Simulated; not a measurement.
`C[SiH2]C[SiH2]F` → `C[SiH2]F` + `C[SiH]` at 700 K and 1 bar (silylene formation by 1,1-elimination).

Program: an electronic-structure code. Geometries: PBE0-D4/def2-TZVP. ΔE: electronic, gas phase. CCSD(T)/CBS adds triple-zeta CCSD(T) − MP2 to the extrapolated MP2 energy (def2 sets, frozen cores). This one scheme is used for every species. One conformer a species, not always the lowest.

| species | CCSD(T)/CBS energy (Eh) | H − E (kJ/mol) | S (J/(mol·K)) |
| --- | --- | --- | --- |
| `C[SiH2]C[SiH2]F` | -759.56234 | 363.9 | 538.3 |
| `C[SiH2]F` | -430.00374 | 203.1 | 369.0 |
| `C[SiH]` | -329.46712 | 151.9 | 322.2 |

H − E and S are ideal-gas, rigid-rotor, harmonic terms from PBE0-D4/def2-TZVP, for one conformer and one mirror image of each species. 1 Eh = 2625.50 kJ/mol, R = 8.31446 J/(mol·K).

Question: By hand: ΔE, ΔH, ΔS and ΔG.

Answer: ΔE = (-430.00374) + (-329.46712) − (-759.56234) = 0.09148 Eh = 240.2 kJ/mol. Δ(H − E) = 203.1 + 151.9 − 363.9 = -8.9, so ΔH = 231.3 kJ/mol. ΔS = 369.0 + 322.2 − 538.3 = 152.9 J/(mol·K). ΔG = 231.3 − 700 × (152.9)/1000 = 124.3 kJ/mol.

Question: By hand: the equilibrium constant, and the temperature at which ΔG would vanish if ΔH and ΔS stayed fixed.

Answer: log₁₀ K = −ΔG/(RT ln 10) = -9.3. ΔG = 0 at ΔH/ΔS = 1513 K.

The number of gas molecules changes by +1, which sets the sign of ΔS. A doubt of 5 kJ/mol in ΔE shifts log₁₀ K by 0.4 here. Other conformers and mirror images would add mixing entropy, several J/(mol·K) or more a flexible species. Modes under 60 cm⁻¹, often nearly free rotors, make the harmonic entropy too high. These are equilibria of isolated gas molecules and say nothing of rates. Largest T1 diagnostic: 0.012 (customary marks: 0.02 for closed shells, 0.045 for open ones).

Wall times of runs on species here (6 to 14 atoms): PBE0-D4/def2-TZVP relaxation (3 runs), 9 to 18 s each; PBE0-D4/def2-TZVP vibrational analysis (3 runs), 24 s to 3.2 min each. They ran on 2 to 4 threads of AMD EPYC 7R13 or Intel Xeon Platinum 8488C (where recorded). Some hosts were shared with other jobs. The program was a development build.
